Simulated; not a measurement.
The numbers below are computed, except where a source is named.
Neutral darmstadtium inside a hard spherical wall (all orbitals vanish at R), configuration held at [Rn] 5f14 6d9 7s1 and not refilled when levels cross. Level of theory: scalar-relativistic Kohn-Sham, PBE, spin-polarised, spherical densities, finite nucleus; open shells are filled with parallel spins first (spin-orbit coupling, left out, can overturn this in heavy ions); Fermi nuclear charge, rms radius 6.05 fm (estimated from 0.836 A^(1/3) + 0.57 fm) (a radial shooting solver on a logarithmic mesh with Libxc functionals). Eigenvalues in eV for spin up, with the zero of energy where the potential of the charges vanishes at infinity; a dash marks a level that is unbound or too diffuse for the functional's potential to be trusted. A positive occupied level is held by the wall or, in an anion where self-interaction has pushed it up, behind a barrier. The pressure on the wall is -dE/dV.

R (bohr)  E (hartree)  kinetic (hartree)    e(5f)    e(6p)   e(7s)   e(6d)  e(7p, empty)  e(7d, empty)  pressure (GPa)
free      -44674.3138          58205.163  -55.722  -52.883  -8.415  -6.107             -             -               0
8         -44674.3125          58205.176  -55.637  -52.801  -8.352  -6.034        -0.561         4.876          0.0642
7         -44674.3086          58205.210  -55.463  -52.632  -8.217  -5.887        -0.040         6.823           0.346
6         -44674.2925          58205.331  -54.950  -52.140  -7.802  -5.456         1.124        10.287            1.99
3         -44671.9450          58216.216  -36.086  -35.572  15.793  11.893        41.529        78.655            1140
2.5       -44667.9753          58233.063  -20.472  -22.113  44.451  29.174        84.219        136.29            5000
1.5       -44592.1464          58523.892   100.35   119.83  383.23  218.42        506.94        626.83          270000

Time and hardware: 7 timed runs behind this took 0.29 to 0.37 s of wall time each (median 0.33 s), on one thread (processor not recorded).
